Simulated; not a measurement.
Basis sets compared for GaCl2(tBu) (C4H9Cl2Ga). Charge 0, multiplicity 1. Geometry PBE0-D4/def2-SVP. The program on 4 threads of Intel Xeon on a shared host; times are rough, and most runs start from earlier orbitals.

```csv
atom,x (Å),y (Å),z (Å)
Ga1,-1.701,-0.593,-0.608
Cl2,-1.995,-2.015,-2.197
Cl3,-3.524,0.159,0.256
C4,0.079,0.010,0.019
C5,0.198,1.499,-0.314
C6,1.166,-0.793,-0.688
C7,0.140,-0.199,1.533
H8,1.168,1.886,0.051
H9,0.163,1.688,-1.400
H10,-0.594,2.098,0.163
H11,1.125,-0.676,-1.782
H12,1.097,-1.870,-0.469
H13,2.163,-0.451,-0.354
H14,0.068,-1.263,1.810
H15,-0.659,0.345,2.060
H16,1.106,0.174,1.922
```

Binding counts from free atoms (Ga doublet, Cl doublet, C triplet, H doublet) in the same basis, without a counterpoise term.

```json
{"level": "PBE-D4/def2-SVP", "functions": "169", "energy (Eh)": "-3001.6903", "HOMO (eV)": "-6.59", "LUMO (eV)": "-1.78", "binding per atom (eV)": "3.97", "wall time": "5.5 s"}
{"level": "PBE-D4/def2-TZVP", "functions": "300", "energy (Eh)": "-3002.4272", "HOMO (eV)": "-6.70", "LUMO (eV)": "-1.96", "binding per atom (eV)": "3.94", "wall time": "8.5 s"}
{"level": "PBE0-D4/def2-SVP", "functions": "169", "energy (Eh)": "-3001.8430", "HOMO (eV)": "-7.79", "LUMO (eV)": "-1.03", "binding per atom (eV)": "3.94", "wall time": "9.5 s"}
{"level": "PBE0-D4/def2-TZVP (with forces)", "functions": "300", "energy (Eh)": "-3002.5706", "HOMO (eV)": "-7.84", "LUMO (eV)": "-1.18", "binding per atom (eV)": "3.90", "wall time": "24 s"}
```

(1) Estimate the rows for PBE-D4/def2-TZVPD, PBE0-D4/def2-TZVPD.

Answers

(1) 
| level | functions | energy (Eh) | HOMO (eV) | LUMO (eV) | binding per atom (eV) | wall time |
| --- | --- | --- | --- | --- | --- | --- |
| PBE-D4/def2-TZVPD | 375 | -3002.4298 | -6.75 | -2.02 | 3.94 | 18 s |
| PBE0-D4/def2-TZVPD | 375 | -3002.5726 | -7.87 | -1.22 | 3.90 | 30 s |
